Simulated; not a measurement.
Fractional charge and spin in the 7s shell of californium: the spin-up occupation runs from 0 to 1 and the spin-down occupation from 0 to 1; the fullest corner is Cf, [Rn] 5f(up 5, down 5) 7s(up 1, down 1). All-electron calculation, scalar-relativistic Kohn-Sham, PBE, spin-polarised, spherical densities, finite nucleus; Fermi nuclear charge, rms radius of each element as measured or else 0.836 A^(1/3) + 0.57 fm. Program: a radial shooting solver on a logarithmic mesh with Libxc functionals. Energy (eV) minus the two flat planes that join the four corners (they meet along the diagonal where the two added fractions sum to one electron); zero is where a piecewise linear energy would lie.

down \ up       0     0.5       1
0           0.000  -0.719   0.000
0.5        -0.719   0.176  -0.624
1           0.000  -0.624   0.000

Corners above the fullest one (they belong to Cf+ and the next ion): (up 1, down 0) 6.404 eV, (up 0, down 1) 6.404 eV, (up 0, down 0) 18.884 eV. With half an added electron in each spin the energy lies 0.176 eV from the planes, and with half an added electron in spin up alone -0.719 eV. The planes are only a guide here: the flat-plane condition holds for ground states with one frontier orbital, while other shells are open and held unpolarised.

Time and hardware: 6 timed runs behind this needed 0.37 to 3.7 s of wall time each (median 0.39 s), on one thread (processor not recorded).
